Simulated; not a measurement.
The aim was a calculation of F₅Sb (SMILES [F][Sb]([F])([F])([F])[F]), singlet, at a GFN2-xTB geometry (all electrons, no relativity) with CAM-B3LYP/STO-3G.

Input for the program:
Input:
```yaml
crystal:
  periodic: [false, false, false]
  atoms:
    - {symbol: Sb, position_ang: [-0.00538098, -0.01804812, -0.00232090]}
    - {symbol: F, position_ang: [1.27108124, -0.77244999, 1.17556001]}
    - {symbol: F, position_ang: [-1.28766979, 0.72948715, -1.17818027]}
    - {symbol: F, position_ang: [0.23534493, 1.68191679, 0.82082326]}
    - {symbol: F, position_ang: [1.08319346, -0.49526191, -1.49023129]}
    - {symbol: F, position_ang: [-1.32250323, -1.22629968, 0.65862935]}
basis:
  gaussian:
    orbitals: STO-3G
hamiltonian:
  xc: cam_b3lyp
magnetization: {spin_polarized: true, initial_magnetization: 2}
```

The log (banner, timings and long lists left out):

```
Functional definition: CAM-B3LYP
649 factors; integrals over basis functions are off by at most 3.6e-5 eV
165 factors; integrals over basis functions are off by at most 4.0e-7 eV
mean field evaluation 1: about -183538.9780 eV, gradient 1.6e1 eV
mean field evaluation 2: about -183539.6082 eV, gradient 1.7e1 eV
mean field evaluation 4: about -183541.8805 eV, gradient 2.9e0 eV
mean field evaluation 8: about -183541.9808 eV, gradient 4.8e-1 eV
mean field evaluation 16: about -183542.2687 eV, gradient 1.5e0 eV
mean field evaluation 32: about -183542.3872 eV, gradient 1.0e-5 eV
mean field evaluation 64: about -183542.3269 eV, gradient 1.3e0 eV
mean field evaluation 96: about -183542.2685 eV, gradient 3.0e0 eV
mean field -183542.38731829 eV, -6745.0583244486 hartree, gradient 2.6e-6 eV, S^2 2.023154; 12 other end points of the search recorded, 0 dependent functions left out
reference -183542.38737597 eV, -6745.0583265682 hartree; 49, 47 occupied and 3, 5 virtual orbitals, 649 factors
Total energy: -183542.38737597 eV, -6745.0583265682 hartree
```

Q: Why isn't this the intended calculation, and what should change?

A: 2 unpaired electrons were typed, another state of the same parity. The run ends without an error, but with the wrong result: -6745.05833 Eh against -6745.29795 Eh for the correct input (150.4 kcal/mol). Signs: <S^2> 2.02 in place of 0.00. Mend: 0.
```diff
   xc: cam_b3lyp
-magnetization: {spin_polarized: true, initial_magnetization: 2}
```
